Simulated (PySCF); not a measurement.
# How methods differ on the ionisation energy of Pu

Pu [Rn] 5f6 7s2 (7F) → Pu⁺ [Rn] 5f6 7s1 (8F), as a difference of total energies. Calculation: PySCF 2.14, in cc-pVDZ-X2C (9s8p6d4f1g, 100 functions); the spin-free X2C one-electron Hamiltonian (Gaussian nucleus). Correlated levels: valence: [Xe] 4f14 5d10 frozen; valence and next inner shell: [Kr] 4d10 4f14 frozen. The calculations carry no spin-orbit coupling.

```tsv
method	ionisation energy (eV)
UHF	4.735
LDA	6.072
PBE	5.792
PBE0	5.673
r2SCAN	5.427
MP2 (valence)	5.752
SCS-MP2 (valence)	5.819
MP2 (valence and next inner shell)	5.802
SCS-MP2 (valence and next inner shell)	5.841
```

A first-order spin-orbit estimate (lowest level to lowest level, LS coupling) adds 0.022 eV.

Errors of the correlated levels include the incompleteness of this basis and the frozen core.

MP2 underrates the near-degeneracy of ns² with np² in the lower species.

Q: Which method comes closest to the reference value, and which is furthest?

A: The reference is 6.026 eV (measured; NIST Atomic Spectra Database, ionization energies). Closest: LDA (error 0.068 eV); furthest: UHF (error -1.270 eV), both after the spin-orbit estimate.
